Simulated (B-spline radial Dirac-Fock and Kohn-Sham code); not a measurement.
**Photoelectron lines of At⁷⁺ at 5910 eV**

System: astatine as At⁷⁺, [Xe] 4f14 5d10.

Input file task.json (cfg lists n, l and occupation; rrms is the nuclear radius in fm):

```json
{"items": [{
  "Z": 85,
  "q": 7,
  "cfg": [[1, 0, 2], [2, 0, 2], [2, 1, 6], [3, 0, 2], [3, 1, 6], [3, 2, 10], [4, 0, 2], [4, 1, 6], [4, 2, 10], [4, 3, 14], [5, 0, 2], [5, 1, 6], [5, 2, 10]],
  "A": 210,
  "rrms": 5.5391,
  "do": ["binding", "quiet", "photo", "scan"],
  "hv": [60, 80, 192.0, 300, 600, 2000, 2980.0, 2984.4, 3860.0, 5910.0, 9251.7, 16800.0, 23100.0, 32200.0, 38800.0, 59318.2]
}]}
```

Run with: `python xray_run.py task.json out`

Model: the independent-particle Dirac-Slater model, thresholds from Dirac-Fock. Program: a radial B-spline solver. The asymmetry parameter β is from the dipole term alone. Kinetic energies are from the vacuum level.

```tsv
subshell	electrons	binding (eV)	kinetic (eV)	σ (kb)	β
3s	2	4417.3	1492.7	11.2	1.85
3p1/2	2	4098.8	1811.2	16.5	1.48
3p3/2	4	3513.7	2396.3	35.2	1.56
3d3/2	4	3001.1	2908.9	36.3	1.25
3d5/2	6	2880.0	3030.0	?	?
4s	2	1142.7	4767.3	3.56	1.88
4p1/2	2	1002.7	4907.3	4.52	1.68
4p3/2	4	855.4	5054.6	8.78	1.74
4d3/2	4	628.5	5281.5	6.82	1.40
4d5/2	6	601.1	5308.9	9.07	1.30
4f5/2	6	302.9	5607.1	1.58	0.93
4f7/2	8	296.6	5613.4	1.95	0.90
5s	2	294.0	5616.0	0.853	1.89
5p1/2	2	242.2	5667.8	0.972	1.71
5p3/2	4	212.2	5697.8	1.82	1.77
5d3/2	4	134.3	5775.7	1.07	1.41
5d5/2	6	130.2	5779.8	1.41	1.30
```

Question: What are σ and β for 3d5/2?

Answer: σ = 48.6 kb, the largest of all subshells and 26 % of the total, and β = 1.23.

Values without a named source are computed, but for edge energies of neutral atoms, which are taken from tables.
